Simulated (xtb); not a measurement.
xtb input (GFN2-xTB):

```bash
xtb mol.xyz --gfn 2 --sp --chrg 0 --uhf 0
```
mol.xyz:
```
2

Sn    -0.00000000    -0.00000000    -0.53882161
S      0.00000000     0.00000000     1.68381755
```

Output:

```
-----------------------------------------------------------
     |                   =====================                   |
     |                           x T B                           |
     |                   =====================                   |
     |                         S. Grimme                         |
     |          Mulliken Center for Theoretical Chemistry        |
     |                    University of Bonn                     |
      -----------------------------------------------------------

   xtb is free software: you can redistribute it and/or modify it under
   the terms of the GNU Lesser General Public License as published by
   the Free Software Foundation, either version 3 of the License, or
   (at your option) any later version.

   xtb is distributed in the hope that it will be useful,
   but WITHOUT ANY WARRANTY; without even the implied warranty of
   MERCHANTABILITY or FITNESS FOR A PARTICULAR PURPOSE.  See the
   GNU Lesser General Public License for more details.

   Cite this work as:
   * C. Bannwarth, E. Caldeweyher, S. Ehlert, A. Hansen, P. Pracht,
     J. Seibert, S. Spicher, S. Grimme, WIREs Comput. Mol. Sci., 2020, 11,
     e01493. DOI: 10.1002/wcms.1493

   for GFN2-xTB:
   * C. Bannwarth, S. Ehlert and S. Grimme., J. Chem. Theory Comput., 2019,
     15, 1652-1671. DOI: 10.1021/acs.jctc.8b01176
   for GFN1-xTB:
   * S. Grimme, C. Bannwarth, P. Shushkov, J. Chem. Theory Comput., 2017,
     13, 1989-2009. DOI: 10.1021/acs.jctc.7b00118
   for GFN0-xTB:
   * P. Pracht, E. Caldeweyher, S. Ehlert, S. Grimme, ChemRxiv, 2019, preprint.
     DOI: 10.26434/chemrxiv.8326202.v1
   for GFN-FF:
   * S. Spicher and S. Grimme, Angew. Chem. Int. Ed., 2020, 59, 15665-15673.
     DOI: 10.1002/anie.202004239

   for ALPB and GBSA implicit solvation:
   * S. Ehlert, M. Stahn, S. Spicher, S. Grimme, J. Chem. Theory Comput.,
     2021, 17, 4250-4261. DOI: 10.1021/acs.jctc.1c00471

   for ddCOSMO and CPCM-X implicit solvation:
   * M. Stahn, S. Ehlert, S. Grimme, J. Phys. Chem. A,
     2023, XX, XXXX-XXXX. DOI: 10.1021/acs.jpca.3c04382

   for DFT-D4:
   * E. Caldeweyher, C. Bannwarth and S. Grimme, J. Chem. Phys., 2017,
     147, 034112. DOI: 10.1063/1.4993215
   * E. Caldeweyher, S. Ehlert, A. Hansen, H. Neugebauer, S. Spicher,
     C. Bannwarth and S. Grimme, J. Chem. Phys., 2019, 150, 154122.
     DOI: 10.1063/1.5090222
   * E. Caldeweyher, J.-M. Mewes, S. Ehlert and S. Grimme, Phys. Chem. Chem. Phys.
     2020, 22, 8499-8512. DOI: 10.1039/D0CP00502A

   for sTDA-xTB:
   * S. Grimme and C. Bannwarth, J. Chem. Phys., 2016, 145, 054103.
     DOI: 10.1063/1.4959605

   in the mass-spec context:
   * V. Asgeirsson, C. Bauer and S. Grimme, Chem. Sci., 2017, 8, 4879.
[...]
         3        2.0000           -0.3894168             -10.5966
         4        2.0000           -0.3752856             -10.2120
         5        2.0000           -0.3752856             -10.2120 (HOMO)
         6                         -0.2697199              -7.3395 (LUMO)
         7                         -0.2697199              -7.3395
         8                         -0.1538601              -4.1867
         9                         -0.1439228              -3.9163
        10                         -0.1439228              -3.9163
       ...                                ...                  ...
        18                          0.4734149              12.8823
      -------------------------------------------------------------
                  HL-Gap            0.1055657 Eh            2.8726 eV
             Fermi-level           -0.3225028 Eh           -8.7757 eV

 SCC (total)                   0 d,  0 h,  0 min,  0.005 sec
 SCC setup                      ...        0 min,  0.000 sec (  3.513%)
 Dispersion                     ...        0 min,  0.000 sec (  1.233%)
 classical contributions        ...        0 min,  0.000 sec (  0.629%)
 integral evaluation            ...        0 min,  0.001 sec ( 15.859%)
 iterations                     ...        0 min,  0.003 sec ( 59.571%)
 molecular gradient             ...        0 min,  0.001 sec ( 16.082%)
 printout                       ...        0 min,  0.000 sec (  2.687%)

         :::::::::::::::::::::::::::::::::::::::::::::::::::::
         ::                     SUMMARY                     ::
         :::::::::::::::::::::::::::::::::::::::::::::::::::::
         :: total energy              -5.412168834704 Eh    ::
         :: gradient norm              0.006280638125 Eh/a0 ::
         :: HOMO-LUMO gap              2.872589950366 eV    ::
         ::.................................................::
         :: SCC energy                -5.423576945681 Eh    ::
         :: -> isotropic ES            0.000733057605 Eh    ::
         :: -> anisotropic ES          0.006699090724 Eh    ::
         :: -> anisotropic XC         -0.003178826764 Eh    ::
         :: -> dispersion             -0.001127420936 Eh    ::
         :: repulsion energy           0.011408110977 Eh    ::
         :: add. restraining           0.000000000000 Eh    ::
         :: total charge              -0.000000000000 e     ::
         :::::::::::::::::::::::::::::::::::::::::::::::::::::

           -------------------------------------------------
          |                Property Printout                |
           -------------------------------------------------

    * Orbital Energies and Occupations

         #    Occupation            Energy/Eh            Energy/eV
      -------------------------------------------------------------
         1        2.0000           -0.8218547             -22.3638
         2        2.0000           -0.6619040             -18.0113
         3        2.0000           -0.3894168             -10.5966
         4        2.0000           -0.3752856             -10.2120
         5        2.0000           -0.3752856             -10.2120 (HOMO)
         6                         -0.2697199              -7.3395 (LUMO)
         7                         -0.2697199              -7.3395
         8                         -0.1538601              -4.1867
         9                         -0.1439228              -3.9163
        10                         -0.1439228              -3.9163
        11                         -0.0783911              -2.1331
        12                         -0.0783911              -2.1331
        13                          0.0432463               1.1768
        14                          0.0432463               1.1768
Note: The following floating-point exceptions are signalling: IEEE_DENORMAL
normal termination of xtb
        15                          0.0568185               1.5461
        16                          0.0699747               1.9041
       ...                                ...                  ...
        18                          0.4734149              12.8823
      -------------------------------------------------------------
                  HL-Gap            0.1055657 Eh            2.8726 eV
             Fermi-level           -0.3225028 Eh           -8.7757 eV

     #   Z          covCN         q      C6AA      α(0)
     1  50 Sn       0.890     0.307   500.055    49.092
     2  16 S        0.890    -0.307   152.318    20.875

 Mol. C6AA /au·bohr⁶  :       1191.241257
 Mol. C8AA /au·bohr⁸  :     112480.114105
 Mol. α(0) /au        :         69.966783

Wiberg/Mayer (AO) data.
largest (>0.10) Wiberg bond orders for each atom

 ---------------------------------------------------------------------------
     #   Z sym  total        # sym  WBO       # sym  WBO       # sym  WBO
 ---------------------------------------------------------------------------
     1  50 Sn   2.420 --     2 S    2.420
     2  16 S    2.420 --     1 Sn   2.420
 ---------------------------------------------------------------------------

Topologies differ in total number of bonds
Writing topology from bond orders to xtbtopo.mol

molecular dipole:
                 x           y           z       tot (Debye)
 q only:        0.000       0.000      -1.291
   full:       -0.000      -0.000      -3.006       7.640
molecular quadrupole (traceless):
                xx          xy          yy          xz          yz          zz
 q only:        1.396       0.000       1.396       0.000       0.000      -2.792
  q+dip:        1.359       0.000       1.359      -0.000       0.000      -2.718
   full:        4.348       0.000       4.348      -0.000       0.000      -8.696

           -------------------------------------------------
          | TOTAL ENERGY               -5.412168834704 Eh   |
          | GRADIENT NORM               0.006280638125 Eh/α |
          | HOMO-LUMO GAP               2.872589950366 eV   |
           -------------------------------------------------

------------------------------------------------------------------------
------------------------------------------------------------------------
 total:
 SCF:
```
